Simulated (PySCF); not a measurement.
C2H6BFO3.
Atom-mapped SMILES: `[CH3:1][C@@H:2]([F:3])[O:4][B:5]([OH:6])[OH:7]` (hydrogens: H8, H9, H10 on C1; H11 on C2; H12 on O6; H13 on O7)

Geometry (PBE0-D3(BJ)/def2-SVP, Å), atoms numbered from 1 in this order:
```
atom  x, y, z in Å
C1    -1.909    0.029    0.808
C2    -0.778   -0.410   -0.081
F3    -1.243   -0.541   -1.366
O4     0.221    0.547   -0.077
B5     1.523    0.227   -0.375
O6     2.420    1.232   -0.563
O7     1.909   -1.072   -0.454
H8    -2.274    1.010    0.470
H9    -1.564    0.117    1.847
H10   -2.731   -0.698    0.764
H11   -0.369   -1.394    0.208
H12    1.997    2.095   -0.507
H13    2.842   -1.153   -0.675
```

Computed, not measured: core-valence-separated Tamm–Dancoff BHandHLYP/aug-pcX-1 (pcseg-1 on H) in PySCF, non-relativistic, gas phase, PBE0-D3(BJ)/def2-SVP geometry.

Computed carbon K-edge spectrum, Gaussian lines of 0.5 eV full width, highest printed point 100; it ends one width below the last computed root. The energies are unshifted.

```tsv
photon energy (eV)	absorption
284.8	0
284.9	0
285.0	1
285.1	4
285.2	7
285.3	12
285.4	16
285.5	18
285.6	16
285.7	12
285.8	12
285.9	20
286.0	39
286.1	65
286.2	90
286.3	100
286.4	89
286.5	65
286.6	39
286.7	22
286.8	14
286.9	12
287.0	13
287.1	14
287.2	15
287.3	15
287.4	13
287.5	11
287.6	9
287.7	7
287.8	7
287.9	8
288.0	10
288.1	12
288.2	14
288.3	17
288.4	22
```

Q: Assign the maxima to core holes.

A: 3 maxima:
- 285.5 eV: C1 (methyl carbon), 285.48 eV, f = 0.010, 100 % of the height at the exact maximum
- 286.3 eV: C1 (methyl carbon), 286.30 eV, f = 0.058, sum of 2, 100 % of the height at the exact maximum
- 287.2 eV: C1 (methyl carbon), 287.16 eV, f = 0.006, 69 % of the height at the exact maximum; C1 (methyl carbon), 287.44 eV, f = 0.004, 23 % of the height at the exact maximum

Roots within 0.03 eV on the same or equivalent atoms count as one line; shares under 12 % aren't listed.

Vibrational structure and lifetime widths aren't in the curve. The ionisation threshold wasn't computed; near and above it a finite basis only mimics Rydberg series and continuum.

One conformer stands for the species.

The PySCF run behind this (13 atoms in its input) took 80 s (wall time) on one thread (processor not recorded).
